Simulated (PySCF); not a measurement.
trimethylarsine (C3H9As), singlet, geometry from GFN2-xTB; BHANDHLYP/6-31G in PySCF.

Starting point, a job that works:

Here is a job for PySCF.
```python
from pyscf import gto, scf, dft

mol = gto.Mole()
mol.atom = '''
    C    -0.32082611    1.72147692   -0.31503831
    As   -0.07705156   -0.07481277    0.46790379
    C     1.69706746   -0.42369864   -0.32573426
    C    -1.12401599   -1.05288152   -0.89089274
    H    -0.10458532    1.71054839   -1.38227396
    H     0.34247756    2.43723875    0.16867018
    H    -1.34549939    2.06077126   -0.16948872
    H     1.69406126   -0.20155081   -1.39180777
    H     1.97383691   -1.46793768   -0.18708304
    H     2.45442035    0.19208166    0.15747572
    H    -0.82050748   -0.76237208   -1.89556099
    H    -0.97873053   -2.12644528   -0.77858221
    H    -2.18612404   -0.84289342   -0.77218236
'''
mol.basis = '6-31g'
mol.verbose = 4
mol.build()

mf = dft.RKS(mol)
mf.xc = 'bhandhlyp'
mf.kernel()
```

It converges to -2355.12482 Eh.

Edit:
```diff
 mf = dft.RKS(mol)
-mf.xc = 'bhandhlyp'
+mf.xc = '0.5*HF + B88, LYP'
 mf.kernel()
```

Problem. What happens when this is run?

Solution. The exchange weights add up to more than one. The run ends without an error, but with the wrong result: -2405.61775 Eh against -2355.12482 Eh for the correct input (-50.49 Eh). Signs: functional in use 0.5*HF + B88, LYP in place of bhandhlyp.

Edit:
```diff
 mf = dft.RKS(mol)
-mf.xc = 'bhandhlyp'
+mf = mf.define_xc_('0.5*HF + 0.5*B88, LYP', xctype='GGA')
 mf.kernel()
```

Problem. Predict the outcome of the edited job.

Solution. The hybrid was given through define_xc_ with an HF term. The run ends without an error, but the exact-exchange term is dropped: -2305.35782 Eh against -2355.12482 Eh for the correct input.

Edit:
```diff
 mf = dft.RKS(mol)
-mf.xc = 'bhandhlyp'
+mf.xc = '50*HF + 0.5*B88, LYP'
 mf.kernel()
```

Problem. What does the program do after this edit?

Solution. Exact exchange was typed in per cent. The run ends without an error, but with the wrong result: -7950.19991 Eh against -2355.12482 Eh for the correct input (-5595.08 Eh). Signs: functional in use 50*HF + 0.5*B88, LYP in place of bhandhlyp.
